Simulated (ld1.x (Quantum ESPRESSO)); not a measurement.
polonium TM: all-electron and pseudo phase curves

```
Element                 : Po (Z = 84)
Generator               : ld1.x (Quantum ESPRESSO) 7.5
Type                    : norm-conserving Troullier–Martins (Kleinman–Bylander form)
Functional              : LDA (PZ)
Relativity              : fully relativistic
Frozen core             : [Xe] 4f14 5d10
Valence charge          : 6
Reference configuration : 6s2 6p3.75 (charge +0.25)
Partial waves           : 6s (bound): rc 1.75 bohr; 6p (bound): rc 1.90 bohr
Local potential         : all-electron potential smoothed inside 1.75 bohr (lloc = -2)
Core correction         : none
```

Open shells are filled in proportion to 2j + 1 (rel_dist='average').

The phase is arctan(r·u′/u) with u = r·R(r), unwrapped; energies in Ry, scanned from -3 to 5 Ry. A pole is an energy at which the radial function vanishes at the test radius. The pseudo phase is shifted by a multiple of π to meet the all-electron one at the reference energy, and phase errors are pseudo minus all-electron; the curves can meet again beyond the range given. Levels narrower than the energy grid can be missing from the lists of poles.

| channel | radius (bohr) | reference energy (Ry) | poles, all-electron | poles, pseudo | unbroken range about the reference energy with phases within 0.05 rad | phase error 1 Ry above the reference energy (rad) |
| --- | --- | --- | --- | --- | --- | --- |
| s | 2.04 | -1.40 | 2.09 | 0.70, 3.04 | below 0.3 | -0.017 |
| p1/2 | 2.04 | -0.70 | 3.92 | 2.60 | below 1.7 | -0.022 |
| p3/2 | 2.04 | -0.51 | none | 2.03 | below 0.2 | -0.110 |

Note: ghost state, extra bound levels that the all-electron valence spectrum of the same l lacks: d at -5.4 eV. A true bound ghost makes a file unfit for plane-wave use.

Phases in the p1/2 channel:

```csv
E (Ry),all-electron,pseudo
-3.00,1.169,1.159
-2.52,1.102,1.093
-2.04,1.001,0.992
-1.56,0.834,0.826
-1.08,0.527,0.524
-0.60,-0.013,-0.014
-0.12,-0.619,-0.630
0.36,-0.999,-1.022
0.84,-1.204,-1.236
1.32,-1.325,-1.366
1.80,-1.403,-1.455
2.28,-1.458,-1.526
2.76,-1.500,-1.594
3.24,-1.533,-1.673
3.72,-1.560,-1.803
4.20,-1.585,-2.183
4.68,-1.607,-3.757
```

The phases are scanned on a grid, which can step over a narrow ghost, so a range of agreement may be shorter than given.

The run behind this took 3.8 s on one thread (processor not recorded).
